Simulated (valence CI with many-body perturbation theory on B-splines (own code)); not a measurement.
## Level structure of Lr²²⁺

Method: relativistic CI+MBPT: three valence electrons over a frozen Dirac-Fock core [Xe] 4f14 5d10, radial functions for each j: 7 s, 7 p, 7 d, 7 f, 4 g, 2 h, with the one-electron correlation potential Σ1 (screened to all orders), the two-electron term Σ2, the three-electron term Σ3, Breit, model QED; selected single and double excitations, second order for the rest, scaled by the run's own slope (own B-spline code, finite nucleus).

No measured spectrum was set against this ion. As an estimate, terms of the open shell hold to a few per cent of their energy, and close levels can change places; configurations with another count of f electrons can be misplaced by thousands of cm⁻¹. Excitations out of the core, of the other parity, are not computed and may begin above about 127 eV (a cautious bound); beyond it only levels of the ground parity were kept, without lifetimes.

Levels 136 to 180 of 198, with energies above the lowest level, (5f5/2 6s^2) J=5/2. "Leading %" is the weight of the configuration and term that name the level; weights of strongly mixed levels are sums over their largest components and can fall short. In the jj column 3d3/2^4 stands for four electrons in 3d with j = 3/2. Lifetimes count E1, E2, E3, M1 and M2 decay at the calculated energies, and are blank where another channel may lead or the interval is too uncertain; long ones can be off by a factor of two.

```csv
No.,Configuration,Term,J,E (cm⁻¹),Leading %,Lifetime,Second component,g,Leading jj
136,5f2 6p,2F°,5/2,772220,35,9.07 ps,28 % 5f2 6p 4D°,1.057,5f5/2 5f7/2 6p3/2 (98 %)
137,5f2 6p,4G°,9/2,772340,28,9.15 ps,26 % 5f2 6p 4F°,1.146,5f5/2 5f7/2 6p3/2 (98 %)
138,5f2 6p,2G°,9/2,775780,50,9.40 ps,29 % 5f2 6p 4G°,1.102,5f5/2 5f7/2 6p3/2 (96 %)
139,5f2 6p,2F°,5/2,776300,43,9.41 ps,17 % 5f2 6p 2D°,1.012,5f5/2 5f7/2 6p3/2 (90 %)
140,5f2 6p,4S°,3/2,778890,34,9.05 ps,31 % 5f2 6p 4P°,1.563,5f5/2^2 6p3/2 (55 %)
141,5f2 6p,2S°,1/2,781100,38,9.27 ps,24 % 5f2 6p 4P°,1.522,5f5/2 5f7/2 6p3/2 (96 %)
142,5f2 6p,2G°,7/2,782010,34,9.09 ps,27 % 5f2 6p 4F°,1.041,5f5/2 5f7/2 6p3/2 (94 %)
143,5f2 6p,2I°,13/2,784480,63,9.39 ps,17 % 5f2 6p 2K°,1.077,5f5/2 5f7/2 6p3/2 (93 %)
144,5f2 6p,2H°,11/2,784490,42,9.14 ps,23 % 5f2 6p 2I°,1.103,5f5/2 5f7/2 6p3/2 (85 %)
145,5f2 6p,4I°,15/2,785830,80,9.46 ps,20 % 5f2 6p 2K°,1.172,5f5/2 5f7/2 6p3/2 (56 %)
146,5f2 6p,4D°,7/2,792030,46,9.24 ps,26 % 5f2 6p 2F°,1.204,5f5/2 5f7/2 6p3/2 (92 %)
147,5f2 6p,2P°,3/2,794680,41,9.26 ps,16 % 5f2 6p 2D°,1.183,5f5/2 5f7/2 6p3/2 (56 %)
148,5f2 6p,2G°,9/2,797600,52,9.19 ps,16 % 5f2 6p 4G°,1.113,5f7/2^2 6p3/2 (66 %)
149,5f2 6p,2D°,5/2,800900,42,9.24 ps,18 % 5f2 6p 2F°,1.106,5f5/2 5f7/2 6p3/2 (84 %)
150,5f2 6p,4D°,5/2,801250,44,9.10 ps,32 % 5f2 6p 4P°,1.376,5f5/2 5f7/2 6p3/2 (87 %)
151,5f2 6p,2I°,13/2,801790,50,9.39 ps,36 % 5f2 6p 4H°,1.111,5f7/2^2 6p3/2 (88 %)
152,5f2 6p,2D°,3/2,805060,53,9.38 ps,14 % 5f2 6p 4P°,1.076,5f5/2 5f7/2 6p3/2 (84 %)
153,5f2 6p,2H°,11/2,805500,51,9.43 ps,34 % 5f2 6p 4G°,1.137,5f7/2^2 6p3/2 (94 %)
154,5f2 6p,2D°,5/2,808760,39,9.19 ps,26 % 5f2 6p 2F°,1.131,5f7/2^2 6p3/2 (82 %)
155,5f2 6p,2G°,9/2,809240,36,9.20 ps,30 % 5f2 6p 2H°,1.101,5f7/2^2 6p3/2 (56 %)
156,5f2 6p,2P°,1/2,809480,51,9.22 ps,19 % 5f2 6p 4P°,1.105,5f5/2 5f7/2 6p3/2 (58 %)
157,5f2 6p,2H°,11/2,811290,45,9.19 ps,26 % 5f2 6p 2I°,1.089,5f7/2^2 6p3/2 (82 %)
158,5f2 6p,2F°,7/2,813940,55,9.33 ps,17 % 5f2 6p 4D°,1.135,5f7/2^2 6p3/2 (93 %)
159,6s 6p2,4P,3/2,815530,90,528 ps,8 % 6s 6p2 2D,1.650,6s 6p1/2 6p3/2 (99 %)
160,5f2 6p,2K°,15/2,816580,79,9.56 ps,20 % 5f2 6p 4I°,1.092,5f7/2^2 6p3/2 (56 %)
161,5f2 6p,2F°,7/2,827930,46,9.27 ps,45 % 5f2 6p 4D°,1.249,5f7/2^2 6p3/2 (97 %)
162,5f2 6p,2P°,1/2,828510,81,9.47 ps,9 % 5f2 6p 2S°,0.728,5f7/2^2 6p3/2 (58 %)
163,5f2 6p,2H°,9/2,829500,59,8.96 ps,24 % 5f2 6p 2G°,0.999,5f7/2^2 6p3/2 (75 %)
164,5f2 6p,2P°,3/2,836700,52,9.38 ps,31 % 5f2 6p 2D°,1.236,5f7/2^2 6p3/2 (81 %)
165,5f2 6p,2D°,5/2,838100,54,9.33 ps,27 % 5f2 6p 4P°,1.258,5f7/2^2 6p3/2 (95 %)
166,6s 6p2,2D,5/2,840410,60,264 ps,39 % 6s 6p2 4P,1.353,6s 6p1/2 6p3/2 (98 %)
167,6s 6p2,2D,3/2,866810,61,8.03 ps,34 % 6s 6p2 2P,1.003,6s 6p1/2 6p3/2 (97 %)
168,6s 6p2,2P,1/2,867360,70,5.00 ps,29 % 6s 6p2 4P,1.260,6s 6p1/2 6p3/2 (98 %)
169,5f2 6p,2P°,3/2,873720,82,9.23 ps,5 % 5f2 6p 4P°,1.319,5f7/2^2 6p3/2 (91 %)
170,5f 6p2,2G°,7/2,931100,53,9.35 ps,42 % 5f 6p2 4G°,0.938,5f5/2 6p1/2 6p3/2 (97 %)
171,5f 6p2,4G°,5/2,931540,47,7.39 ps,30 % 5f 6p2 2D°,0.915,5f5/2 6p1/2 6p3/2 (99 %)
172,5f 6p2,4F°,3/2,940400,60,7.22 ps,20 % 5f 6p2 4D°,0.639,5f5/2 6p1/2 6p3/2 (100 %)
173,5f 6p2,2F°,5/2,946090,61,11.2 ps,16 % 5f 6p2 4F°,0.963,5f5/2 6p1/2 6p3/2 (96 %)
174,5f 6p2,2H°,9/2,946140,51,11.4 ps,23 % 5f 6p2 2G°,1.017,5f5/2 6p1/2 6p3/2 (92 %)
175,5f 6p2,2F°,7/2,951350,32,8.71 ps,19 % 5f 6p2 2G°,1.118,5f5/2 6p1/2 6p3/2 (88 %)
176,5f 6p2,2D°,3/2,955300,55,10.7 ps,20 % 5f 6p2 4D°,0.861,5f5/2 6p1/2 6p3/2 (96 %)
177,5f 6p2,2P°,1/2,961910,59,10.4 ps,38 % 5f 6p2 4D°,0.410,5f5/2 6p1/2 6p3/2 (96 %)
178,5f 6p2,2G°,7/2,974370,41,7.59 ps,40 % 5f 6p2 4D°,1.151,5f7/2 6p1/2 6p3/2 (90 %)
179,5f 6p2,4F°,9/2,975020,43,7.60 ps,39 % 5f 6p2 4G°,1.230,5f7/2 6p1/2 6p3/2 (99 %)
180,5f 6p2,2D°,5/2,975030,49,8.69 ps,34 % 5f 6p2 4D°,1.217,5f7/2 6p1/2 6p3/2 (98 %)
```

Where two levels of one J and parity lie close, their mixing, g and order are uncertain.

The calculation behind this took 2 min on one thread of Intel Xeon at 2.3 GHz. The host was shared with other jobs, which can slow a run.
